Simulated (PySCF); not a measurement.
**NMR parameters of MoOMe4**

MoOMe4, C4H12MoO, point group C1.

Geometry:
```csv
atom,x (Å),y (Å),z (Å)
Mo1,-0.171,0.173,0.621
O2,0.025,-0.026,2.256
C3,1.866,-0.049,-0.117
H4,2.462,0.789,0.274
H5,1.862,0.004,-1.217
H6,2.334,-0.992,0.189
C7,0.248,2.116,-0.079
H8,0.456,2.207,-1.155
H9,1.025,2.644,0.493
H10,-0.724,2.611,0.148
C11,-2.118,-0.231,-0.056
H12,-2.549,0.790,0.062
H13,-2.673,-0.902,0.614
H14,-2.239,-0.559,-1.098
C15,0.013,-1.873,-0.118
H16,-0.908,-2.433,0.099
H17,0.856,-2.382,0.365
H18,0.179,-1.870,-1.206
```

GIAO calculations in PySCF 2.14 on the PBE0-D3(BJ)/def2-SVP structure: isolated species, scalar relativity only through the core potential, equivalent atoms averaged; basis pcSseg-1 (def2-TZVP on Mo).

**Question.** Give the isotropic shieldings (ppm) with B3LYP, PBE0.

**Answer.** 
| atoms | environment | B3LYP | PBE0 |
| --- | --- | --- | --- |
| O2 | oxygen bonded to Mo | -570.2 | -575.6 |
| C3/C7/C11/C15 | carbon bonded to Mo, 3 H | 127.8 | 134.2 |
| H4/H5/H6/H8/H9/H10/H12/H13/H14/H16/H17/H18 | hydrogen on a carbon bonded to Mo | 29.83 | 29.73 |
| HOMO–LUMO gap (eV) | – | 4.06 | 4.51 |

**Question.** And the chemical shifts, against references computed in the same way?

**Answer.** 
```tsv
atoms	nucleus, reference	B3LYP	PBE0
O2	17O, H2O	904.3	910.2
C3/C7/C11/C15	13C, TMS	51.5	50.2
H4/H5/H6/H8/H9/H10/H12/H13/H14/H16/H17/H18	1H, TMS	1.55	1.53
```

**Question.** Which part of the shielding of O2 depends on the functional?

**Answer.** Diamagnetic: B3LYP 407, PBE0 406 ppm; paramagnetic: B3LYP -977, PBE0 -982 ppm. The diamagnetic part, set mainly by inner electrons, hardly moves; the paramagnetic part goes with low-lying magnetically allowed excitations and carries the spread.

Mo is described by an effective core potential, so it has no shielding of its own here; spin–orbit effects on the atoms bonded to it, which can be large, are absent, and the values of these neighbours are rough. The averaged C atoms aren't alike in the static structure (σ from 116 to 140 ppm); the average presumes fast exchange among these sites. Unscaled 17O shifts of doubly bonded oxygen tend to come out too high, by tens of ppm or more. Experimental scales use liquid or dissolved standards, which lie at an offset from isolated H2O (liquid H2O: subtract about 36 ppm).

Wall time of the runs with 18 atoms in the input: B3LYP/pcSseg-1 Mo:def2-TZVP NMR shielding, 72 s; PBE0/pcSseg-1 Mo:def2-TZVP NMR shielding, 1.7 min. They ran on one thread of Intel Xeon at 2.5 GHz. This isn't a like-for-like benchmark. The hosts were shared with other jobs.
